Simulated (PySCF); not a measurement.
Shifts of the heteroatoms

Bonds (- single, = double, # triple, : aromatic): O1=C2 1.169 Å, C2=C3 1.301 Å, C3-C4 1.511 Å, C4-C5 1.526 Å, C5=O6 1.203 Å, C5-Si7 1.925 Å, Si7-O8 1.638 Å, O8-C3 1.385 Å. C4 carries H9, H10; Si7 carries H11, H12.

PySCF 2.14 calculation with GIAO PBE0/pcSseg-1 shieldings and structure optimised with GFN2-xTB; relativity neglected, no solvent model, one conformer, fast rotation and ring inversion assumed for equivalent nuclei.

Q: Predict the ²⁹Si NMR data.

A: 
```csv
atoms,environment,σ (ppm),δ (ppm)
Si7,"silicon bonded to C, O, 2 H, in a 5-membered ring",399.2,-48.2
```

Shieldings were converted by a linear fit to measured shifts: ²⁹Si: δ = 279.94 − 0.822σ (rms 8.9 ppm, 72 shifts, 25.8 ppm with the 6 outliers that the fit left out vs TMS, solution or neat liquid). Occasional misses reach two or three times the rms, and more in compound classes unlike the fitted ones.

On a 300 MHz spectrometer ²⁹Si resonates near 59.6 MHz, so 1 ppm is 59.6 Hz.

Q: Where does ¹⁷O resonate?

A: 
```tsv
atoms	environment	σ (ppm)	δ (ppm)
O6	carbonyl oxygen	-523.8	743.8
O1	carbonyl oxygen	-229.4	475.7
O8	oxygen bonded to C, Si, in a 5-membered ring	358.8	-60.1
```

Shieldings were converted by a linear fit to measured shifts: ¹⁷O (scatter 10.7 ppm rms, 12.2 ppm with the 3 outliers that the fit left out vs liquid water, solution or neat liquid). A few per cent of atoms miss by over 2 rms, more outside the fitted compound classes.

On a 400 MHz spectrometer ¹⁷O resonates near 54.2 MHz, so 1 ppm is 54.2 Hz.

Run time: the PBE0/pcSseg-1 NMR shielding run behind this (12 atoms in its input) took 68 s on one thread of Intel Xeon at 2.5 GHz, with a peak memory of 0.73 GiB. The host was shared with other jobs.
